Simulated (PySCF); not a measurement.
**Spinor energies of Ra⁵⁸⁺ (radium, charge +58)**

Start: [Ar] 3d10 4s2. Calculated with PySCF 2.14 in an uncontracted even-tempered set (18 s from 4.2 bohr⁻², ratio 2.6; 15 p from 5.5 bohr⁻², ratio 2.6; 10 d from 5.5 bohr⁻², ratio 2.6; 6 f from 5.7 bohr⁻², ratio 2.8): generalised Hartree-Fock with the X2C-1e Hamiltonian and a Gaussian nucleus; spin-orbit coupling (SO) screened by Boettger's factors.

| spinor shell | electrons | ε, screened SO (eV) | weight of nominal j (screened SO) | rms radius, screened SO (bohr) |
| --- | --- | --- | --- | --- |
| 1s1/2 | 2 | -107965.6 | 1.000 | 0.0163 |
| 2s1/2 | 2 | -22771.0 | 1.000 | 0.0659 |
| 2p1/2 | 2 | -22041.2 | 1.000 | 0.0554 |
| 2p3/2 | 4 | -18948.0 | 1.000 | 0.0644 |
| 3s1/2 | 2 | -8097.0 | 1.000 | 0.165 |
| 3p1/2 | 2 | -7774.0 | 1.000 | 0.157 |
| 3p3/2 | 4 | -7028.6 | 1.000 | 0.173 |
| 3d3/2 | 4 | -6538.4 | 1.000 | 0.150 |
| 3d5/2 | 6 | -6382.3 | 1.000 | 0.155 |
| 4s1/2 | 2 | -3956.2 | 1.000 | 0.329 |

```tsv
quantity	screened SO
E (hartree)	-22247.66550
M_J	0
⟨J²⟩	0.000
⟨L²⟩	0.137
⟨S²⟩	0.137
```

Breit and QED terms are absent; they matter most for the inner s and p1/2 levels.

Densities and radii are taken from the X2C orbitals without a picture-change correction, which distorts them close to the nucleus.

Run time: the PySCF run behind this took 14 s of wall time on one thread of Arm Neoverse V2. The host was shared with other jobs. Work shared with other runs, such as the integrals, isn't counted.
